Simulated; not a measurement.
Input file:

```yaml
crystal:
  periodic: [false, false, false]
  atoms:
    - { symbol: Ge, position_ang: [0.0, 0.0, 0.0] }
    - { symbol: F, position_ang: [0.0, 0.0, 2.03] }
    - { symbol: H, position_ang: [1.4616, 0.0, -0.5162] }
    - { symbol: H, position_ang: [-0.73, 1.2648, -0.5162] }
    - { symbol: H, position_ang: [-0.73, -1.2648, -0.5162] }
    - { symbol: O, position_ang: [-1.9644, 0.0, 0.6527] }
    - { symbol: Al, position_ang: [-3.2781, -0.9643, -0.0632] }
    - { symbol: H, position_ang: [-3.009, -2.4314, -0.5204] }
    - { symbol: H, position_ang: [-4.6987, -0.3425, -0.2335] }
    - { symbol: H, position_ang: [-1.1899, 0.0, 1.7453] }
basis:
  gaussian: { orbitals: def2-SVP }
hamiltonian:
  xc: { name: BHLYP }
  dispersion: d4
relax:
  f_tol: 0.15
  max_steps: 25
  restrain:
    - { distance: [0, 5], at: 2.97, k: 30.0 }
    - { distance: [9, 1], at: 2.12, k: 30.0 }
    - { distance: [0, 1], at: 1.68, k: 30.0 }
    - { distance: [9, 5], at: 1.01, k: 30.0 }
```

Run as:

```bash
$ dft run input.yaml --threads 2 --pin off --max-ram 3072MiB --backend cpu --events-out ev --progress --plain --runs-dir out
```

Hardware: 2 threads of Arm Neoverse V2, with other jobs on the host.

Q: Roughly how long does this run take, and how much memory?

A: 45 s, with a peak of 0.25 GiB, for 15 ionic steps.
